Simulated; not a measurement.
The californium ion Cf76+, 22 electrons, occupied as [Ar] 3d4 (the NIST ground configuration). Calculated with a radial shooting solver on a logarithmic mesh with Libxc functionals: Dirac Kohn-Sham, PBE, spin-unpolarised, spherical densities, finite nucleus; open shells fill j = l - 1/2 first; Fermi nuclear charge, rms radius 5.84 fm (estimated from 0.836 A^(1/3) + 0.57 fm).

Normalised radial functions P(r) = r R(r) (large component), r in bohr:

r,3p3/2
0.0008769,0.0124
0.001088,0.0183
0.001351,0.0271
0.001676,0.0399
0.002081,0.0586
0.002582,0.0855
0.003205,0.1240
0.003946,0.1761
0.004897,0.2513
0.006078,0.3542
0.007543,0.4920
0.009362,0.6705
0.01162,0.8921
0.01442,1.1511
0.0179,1.4270
0.02221,1.6772
0.02735,1.8279
0.03394,1.7968
0.04212,1.4708
0.05228,0.7781
0.06489,-0.2560
0.08053,-1.4515
0.09995,-2.4776
0.124,-2.9705
0.154,-2.7491
0.1895,-2.0090
0.2352,-1.1036
0.292,-0.4378
0.3624,-0.1172
0.4497,-0.0194

3p3/2: eigenvalue -10494.2 eV, 1 radial node at r = 0.0618 bohr, <r> = 0.137 bohr, 90 % of the charge inside 0.204 bohr.

Time and hardware: the calculation behind this needed 0.06 s of wall time on one thread (processor not recorded).
